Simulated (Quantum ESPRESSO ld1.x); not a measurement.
Species: Fm VII. Configuration: [Rn] 5f8. Calculated with ld1.x of Quantum ESPRESSO 7.5: Dirac Kohn-Sham, PBEsol, spin-unpolarised, spherical densities, point nucleus; open shells are shared between the two j in proportion to 2j + 1.

Radial electron density D(r) = 4 pi r^2 rho(r):

| r (bohr) | D(r) (e/bohr) |
|---|---|
| 0.0005796 | 19.42 |
| 0.0006694 | 23.21 |
| 0.000773 | 27.67 |
| 0.0008928 | 32.87 |
| 0.001039 | 39.27 |
| 0.0012 | 46.28 |
| 0.001386 | 54.25 |
| 0.001601 | 63.23 |
| 0.001849 | 73.21 |
| 0.002135 | 84.10 |
| 0.002466 | 95.76 |
| 0.002848 | 107.9 |
| 0.003289 | 120.3 |
| 0.003829 | 132.8 |
| 0.004422 | 143.7 |
| 0.005107 | 152.9 |
| 0.005898 | 159.6 |
| 0.006811 | 163.3 |
| 0.007866 | 163.5 |
| 0.009085 | 160.6 |
| 0.01049 | 155.1 |
| 0.01212 | 148.7 |
| 0.01411 | 143.1 |
| 0.01629 | 141.3 |
| 0.01881 | 145.0 |
| 0.02173 | 154.8 |
| 0.02509 | 169.0 |
| 0.02898 | 184.1 |
| 0.03347 | 195.0 |
| 0.03865 | 197.2 |
| 0.04464 | 189.5 |
| 0.05197 | 174.8 |
| 0.06001 | 163.2 |
| 0.06931 | 162.2 |
| 0.08004 | 173.6 |
| 0.09244 | 189.3 |
| 0.1068 | 195.6 |
| 0.1233 | 183.1 |
| 0.1424 | 156.5 |
| 0.1644 | 132.8 |
| 0.1914 | 127.6 |
| 0.2211 | 138.7 |
| 0.2553 | 146.5 |
| 0.2949 | 134.6 |
| 0.3406 | 105.1 |
| 0.3933 | 74.58 |
| 0.4542 | 57.02 |
| 0.5246 | 52.13 |
| 0.6058 | 50.36 |
| 0.7053 | 44.41 |
| 0.8145 | 35.54 |
| 0.9407 | 27.10 |
| 1.086 | 20.65 |
| 1.255 | 15.49 |
| 1.449 | 10.74 |
| 1.673 | 6.471 |
| 1.933 | 3.237 |
| 2.232 | 1.301 |
| 2.598 | 0.3805 |
| 3.001 | 0.08888 |
| 3.465 | 0.01490 |
| 4.002 | 0.001701 |
| 4.622 | 0.0001253 |

D(r) has 4 maxima, at r = 0.00738, 0.0371, 0.105, 0.253 bohr, and minima at 0.0160, 0.0650, 0.184 bohr, inside which lie 2.13, 10.73, 30.32 electrons.

Time and hardware: the run behind this took 0.84 s of wall time on one thread (processor not recorded).
